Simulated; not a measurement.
Values are calculated unless marked as measured or tabulated.
Ag, configuration [Ar] 3d10 4s2 4p5.5 4d10 5s1 5p0.5 (fractional occupations, a model configuration). Level of theory: scalar-relativistic Kohn-Sham, exchange-only r2SCAN, spin-polarised, spherical densities, finite nucleus; open shells are filled with parallel spins first (spin-orbit coupling, left out, can overturn this in heavy ions); meta-GGA in the generalised Kohn-Sham scheme; Fermi nuclear charge, rms radius 4.5454 fm (a radial shooting solver on a logarithmic mesh with Libxc functionals).

Local quantities along the radius. ELF = 1/(1 + alpha^2) is the electron localisation function; alpha = (tau - tau_W)/tau_unif compares the Pauli kinetic energy density with that of the uniform gas (summed over spins). tau is taken from the large components.

r (bohr)    ELF    alpha
0.00107   0.999  0.02263
0.00145   0.999  0.02255
0.001965  0.999  0.02314
0.002663  0.999  0.02462
0.003638  0.999  0.02745
0.004931  0.999  0.03223
0.006683  0.998  0.04055
0.009057  0.997  0.05572
0.01227   0.993  0.08576
0.01664   0.977   0.1522
0.02273   0.905   0.3232
0.0308    0.645   0.7426
0.04174   0.341    1.389
0.05657   0.378    1.283
0.07667   0.659   0.7188
0.1039    0.758   0.5648
0.142     0.509   0.9827
0.1924    0.310    1.490
0.2607    0.631   0.7644
0.3534    0.770   0.5471
0.4789    0.423    1.167
0.6491    0.224    1.863
0.8797    0.712   0.6358
1.202     0.687   0.6743
1.629     0.418    1.180
2.207     0.220    1.881
2.992     0.249    1.738
4.054     0.387    1.258
5.495     0.252    1.725
7.507     0.060    3.966
10.17     0.012    9.139
13.79     0.001    30.49

On this mesh the ELF has minima near r = 0.049, 0.19, 0.56, 2.6 bohr, which separate the shells, and maxima near 0.10 (0.76), 0.35 (0.77), 1.0 (0.75), 4.1 (0.39).

Self-consistent cycle (total energy in hartree, residual of the potential): 1: -5312.242409, 3e+00; 2: -5312.714522, 2e+00; 3: -5313.051925, 3e-01; 4: -5313.085568, 3e-02; 5: -5313.087488, 5e-03; 6: -5313.087476, 1e-03; 7: -5313.087473, 6e-04; 8: -5313.087472, 4e-04; 9: -5313.087472, 2e-04; 10: -5313.087472, 4e-05; 11: -5313.087472, 7e-05; 12: -5313.087473, 3e-06.

Cost: the run behind this took 0.27 s of wall time on one thread (processor not recorded).
